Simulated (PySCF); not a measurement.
Ra⁷⁶⁺: ionisation energy

Ra⁷⁶⁺ [Ne] 3s2 (1S) → Ra⁷⁷⁺ [Ne] 3s1 (2S), as a difference of total energies. All numbers are calculated (PySCF 2.14, the spin-free X2C one-electron Hamiltonian (Gaussian nucleus), in an uncontracted even-tempered set (16 s from 27 bohr⁻², ratio 2.5; 12 p from 35 bohr⁻², ratio 2.5; 4 d from 120 bohr⁻², ratio 2.7; 4 f from 190 bohr⁻², ratio 2.7)). Correlated levels: outer shells: 1s2 frozen; virtual orbitals above 40 to 60 times the deepest correlated orbital energy dropped. The calculations carry no spin-orbit coupling.

```tsv
method	ionisation energy (eV)
UHF	10731.0
LDA	10736.6
PBE	10743.4
PBE0	10740.6
r2SCAN	10730.4
PBEsol	10738.4
B2PLYP	10737.7
MP2 (outer shells)	10734.2
SCS-MP2 (outer shells)	10734.5
```

Question: How much does correlation contribute at MP2 (outer shells)?

Answer: 10734.2 − (10731.0) = 3.2 eV, measured against UHF.

Breit and QED terms and the two-electron picture change are absent.

For comparison: 10720 ± 110 eV (theoretical estimate listed by NIST; NIST Atomic Spectra Database, ionization energies).
